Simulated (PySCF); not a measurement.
# Spinor energies of Th⁷⁴⁺ (thorium, charge +74)

Start: [Ne] 3s2 3p4; 3p1/2 filled at m_j = -1/2, +1/2; 3p3/2 filled at m_j = +1/2, +3/2. Calculated with PySCF 2.14 in an uncontracted even-tempered set (17 s from 28 bohr⁻², ratio 2.4; 15 p from 37 bohr⁻², ratio 2.4; 4 d from 130 bohr⁻², ratio 2.6; 4 f from 190 bohr⁻², ratio 2.6): generalised Hartree-Fock with the X2C-1e Hamiltonian and a Gaussian nucleus; one run each with spin-orbit coupling (SO) switched off, then screened by Boettger's factors.

```json
{"spinor shell": "1s1/2", "electrons": "2", "ε, spin-free (eV)": "-116980.5", "ε, screened SO (eV)": "-116900.6", "weight of nominal j (screened SO)": "1.000", "rms radius, screened SO (bohr)": "0.0158"}
{"spinor shell": "2s1/2", "electrons": "2", "ε, spin-free (eV)": "-27015.7", "ε, screened SO (eV)": "-26986.9", "weight of nominal j (screened SO)": "1.000", "rms radius, screened SO (bohr)": "0.0632"}
{"spinor shell": "2p1/2", "electrons": "2", "ε, spin-free (eV)": "-23712.7", "ε, screened SO (eV)": "-26283.2", "weight of nominal j (screened SO)": "1.000", "rms radius, screened SO (bohr)": "0.0530"}
{"spinor shell": "2p3/2", "electrons": "4", "ε, spin-free (eV)": "-23712.7", "ε, screened SO (eV)": "-22769.6", "weight of nominal j (screened SO)": "1.000", "rms radius, screened SO (bohr)": "0.0619"}
{"spinor shell": "3s1/2", "electrons": "2", "ε, spin-free (eV)": "-10747.0", "ε, screened SO (eV)": "-10736.9", "weight of nominal j (screened SO)": "1.000", "rms radius, screened SO (bohr)": "0.153"}
{"spinor shell": "3p1/2", "electrons": "2", "ε, spin-free (eV)": "-9802.6", "ε, screened SO (eV)": "-10472.7", "weight of nominal j (screened SO)": "1.000", "rms radius, screened SO (bohr)": "0.144"}
{"spinor shell": "3p3/2", "electrons": "2", "ε, spin-free (eV)": "-9802.6", "ε, screened SO (eV)": "-9545.4", "weight of nominal j (screened SO)": "1.000", "rms radius, screened SO (bohr)": "0.159"}
```

```tsv
quantity	spin-free	screened SO
E (hartree)	-19508.18716	-19595.69245
M_J	2	2
⟨J²⟩	6.000	6.000
⟨L²⟩	2.000	3.388
⟨S²⟩	2.000	1.442
```

Each row is a mean over spinors that exchange with the open shell spreads, by up to 48.831 eV (3s1/2).

Breit and QED terms are absent; they matter most for the inner s and p1/2 levels.

Densities and radii are taken from the X2C orbitals without a picture-change correction, which distorts them close to the nucleus.

Without spin-orbit coupling the j labels of p, d and f shells carry no meaning; the spin-free column gives the mean over the occupied spinors of each nl shell.

Time and hardware: of two timed runs behind this, the shorter took 4.5 s of wall time and the longer 8.4 s, on one thread of Arm Neoverse V1. The hosts were shared with other jobs. Work shared with other runs, such as the integrals, isn't counted.
